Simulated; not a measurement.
Species: Lr46+. Configuration: [Kr] 4d10 4f11. Method: Dirac Kohn-Sham, relativistic LDA (MacDonald-Vosko exchange, VWN5 correlation), spin-unpolarised, spherical densities, finite nucleus; open shells fill j = l - 1/2 first; Fermi nuclear charge, rms radius 5.95 fm (estimated from 0.836 A^(1/3) + 0.57 fm); computed with a radial shooting solver on a logarithmic mesh with Libxc functionals.

Normalised radial functions P(r) = r R(r) (large component), r in bohr:

r,4f5/2
0.000891,0.0000
0.001277,0.0000
0.001831,0.0000
0.002624,0.0000
0.003761,0.0000
0.00539,0.0001
0.007726,0.0004
0.01107,0.0014
0.01587,0.0048
0.02293,0.0161
0.03287,0.0505
0.04712,0.1460
0.06753,0.3766
0.0968,0.8305
0.1387,1.4839
0.1989,2.0078
0.285,1.8905
0.4086,1.1048
0.5856,0.3298
0.8394,0.0367

4f5/2: eigenvalue -2392.6 eV, 0 radial nodes, <r> = 0.267 bohr, 90 % of the charge inside 0.403 bohr.

The calculation behind this needed 0.1 s of wall time on one thread (processor not recorded).
